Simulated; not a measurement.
## A geometry optimisation of CH6AlMgSi with r2SCAN-D4/def2-SVP

The starting geometry of this gas-phase doublet was optimised with GFN2-xTB.

```xyz
10

C    -0.4578    0.5490   -0.7104
Al   -0.6231    2.5363   -0.7530
Mg    1.3986    2.2798    0.7780
Si   -0.2008    0.1414    1.1590
H    -1.2102   -0.1191   -1.1445
H     0.4926    0.2997   -1.2294
H     0.0672   -1.3354    1.2573
H    -1.5249    0.2624    1.8417
H    -1.6094    3.1916    0.3296
H    -0.6164    3.3789   -2.1042
```

Problem. Where would you expect an optimisation with r2SCAN-D4/def2-SVP to take it?

Solution. A new bond forms, giving a structure with H9 bridging Al2 and Mg3, given below by its coordinates. Distances that change by over a tenth: Al2–Mg3 (2.55 → 2.87 Å), Mg3–H9 (3.17 → 2.21 Å). Contacts that close: Al2–Si4 (3.09 → 2.56 Å).

The energy falls by 1.06 eV over 36 steps:

```csv
step,E − E(last) (eV)
1,1.064
5,0.380
9,0.313
13,0.275
17,0.200
20,0.170
24,0.075
28,0.005
32,0.000
36,0.000
```

Final geometry (Å):

```yaml
atoms:
  - { symbol: C, position_ang: [-0.4053, 0.3543, -1.0658] }
  - { symbol: Al, position_ang: [-0.5188, 2.2898, -0.8219] }
  - { symbol: Mg, position_ang: [0.2917, 2.7650, 1.8949] }
  - { symbol: Si, position_ang: [-0.6063, 0.3353, 0.8366] }
  - { symbol: H, position_ang: [-1.2354, -0.1153, -1.6154] }
  - { symbol: H, position_ang: [0.5559, -0.0782, -1.3803] }
  - { symbol: H, position_ang: [0.5431, -0.3928, 1.4770] }
  - { symbol: H, position_ang: [-1.8941, -0.2572, 1.3097] }
  - { symbol: H, position_ang: [0.7966, 3.0815, -0.2374] }
  - { symbol: H, position_ang: [-1.8116, 3.2020, -0.9734] }
```

Frequencies at the end are all real (lowest 83 cm⁻¹). Open shells are spin-unrestricted. Run with an electronic-structure code, 9.5 min on 2 threads of Intel(R) Xeon(R) Processor @ 2.50GHz (Skylake/Cascade Lake), with other jobs on the host.
